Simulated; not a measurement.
One change: `OC1BC=C1` becomes `B1C=CC1`.

PBE0-D4/def2-TZVP geometries, multiplicity 1. Each molecule was computed in one conformer, which needn't be the lowest.

```tsv
property	`OC1BC=C1`
size of the dipole moment (B3LYP/def2-TZVPP) / D	2.26
HOMO energy (B3LYP/def2-TZVPP) / eV	-7.17
LUMO energy (B3LYP/def2-TZVPP) / eV	-0.73
HOMO energy (ωB97M-V/def2-TZVPP) / eV	-9.66
HOMO–LUMO gap (PBE0/def2-TZVPP) / eV	6.91
ideal-gas entropy at 298 K and 1 bar (rigid rotor, harmonic PBE0-D4/def2-TZVP) / J/(mol·K)	294
```

Q: What does the change do to each property? (Best estimate.)

A: The calculation gave: 
| property | `B1C=CC1` | shift |
| --- | --- | --- |
| size of the dipole moment (B3LYP/def2-TZVPP) / D | 1.21 | -1.05 |
| HOMO energy (B3LYP/def2-TZVPP) / eV | -7.51 | -0.34 |
| LUMO energy (B3LYP/def2-TZVPP) / eV | -0.65 | 0.08 |
| HOMO energy (ωB97M-V/def2-TZVPP) / eV | -9.95 | -0.29 |
| HOMO–LUMO gap (PBE0/def2-TZVPP) / eV | 7.33 | 0.42 |
| ideal-gas entropy at 298 K and 1 bar (rigid rotor, harmonic PBE0-D4/def2-TZVP) / J/(mol·K) | 266 | -28 |

With PBE0 the HOMO falls by 0.35 eV and the LUMO rises by 0.08 eV, so the gap widens by about 0.43 eV. PBE moves the HOMO by -0.56 eV and ωB97M-V by -0.29 eV. The zero-point energy changes by -12.1 kJ/mol with -3 modes. Dipoles are sizes alone; their direction can turn.

B3LYP here is the variant with VWN-RPA as its local correlation; programs differ in this.

Positive LUMOs are unbound, so they and the gaps depend on the basis.

Wall-clock times of runs on species here (9 to 10 atoms): PBE0-D4/def2-TZVPP single point (2 runs), 2.7 to 3.6 s each; B97M-V/def2-TZVPP single point (2 runs), 9 to 14 s each; wB97M-V/def2-TZVPP single point (2 runs), 12 to 16 s each; PBE0-D4/def2-TZVP relaxation (2 runs), 23 to 47 s each; PBE0-D4/def2-TZVP vibrational analysis (2 runs), 1.8 to 3.2 min each. They ran on 2 threads of Arm Neoverse V1. The hosts were shared, so the times are rough. The program was a development build.
